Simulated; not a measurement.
Ionisation ladder of protactinium, from Pa L to Pa LIX. Each ion is in the ground configuration listed by NIST, and IE = E(next ion) - E(this ion). Method: scalar-relativistic Kohn-Sham, r2SCAN, spin-polarised, spherical densities, finite nucleus; open shells are filled with parallel spins first (spin-orbit coupling, left out, can overturn this in heavy ions); meta-GGA in the generalised Kohn-Sham scheme; Fermi nuclear charge, rms radius 5.6995 fm; computed with a radial shooting solver on a logarithmic mesh with Libxc functionals.

| species | configuration | E (hartree) | IE, Delta-SCF (eV) | IE, NIST (eV) | kind | error (eV) |
|---|---|---|---|---|---|---|
| Pa L | [Kr] 4d6 | -25514.0816 | 2782.5 | 2766 | theory | +16.5 |
| Pa LI | [Kr] 4d5 | -25411.8265 | 2876.7 | 2837 | theory | +39.7 |
| Pa LII | [Kr] 4d4 | -25306.1097 | 2948.0 | 2968 | theory | -20.0 |
| Pa LIII | [Kr] 4d3 | -25197.7735 | 3019.5 | 3040 | theory | -20.5 |
| Pa LIV | [Kr] 4d2 | -25086.8103 | 3091.1 | 3119 | theory | -27.9 |
| Pa LV | [Kr] 4d1 | -24973.2150 | 3162.8 | 3193 | theory | -30.2 |
| Pa LVI | [Kr] | -24856.9833 | 3571.0 | 3488 | theory | +83.0 |
| Pa LVII | [Ar] 3d10 4s2 4p5 | -24725.7502 | 3640.9 | 3558 | theory | +82.9 |
| Pa LVIII | [Ar] 3d10 4s2 4p4 | -24591.9497 | 3708.6 | 3637 | theory | +71.6 |
| Pa LIX | [Ar] 3d10 4s2 4p3 | -24455.6599 | 3805.4 | 3709 | theory | +96.4 |

Reference values: NIST Atomic Spectra Database (exp. = measured, semi-emp. = semi-empirical, theory = theoretical value adopted there). The ionisation energy per charge of the ion left behind rises most, in proportion, at Pa LVI ([Kr]), from 57.506 to 63.768 eV. Open shells are spherical and high-spin; term and fine-structure splittings are not resolved. Spin-orbit splitting is averaged out at the scalar-relativistic level.

Time and hardware: 11 timed runs behind this took 0.22 to 9.5 s of wall time each (median 0.3 s), on one thread (processor not recorded).
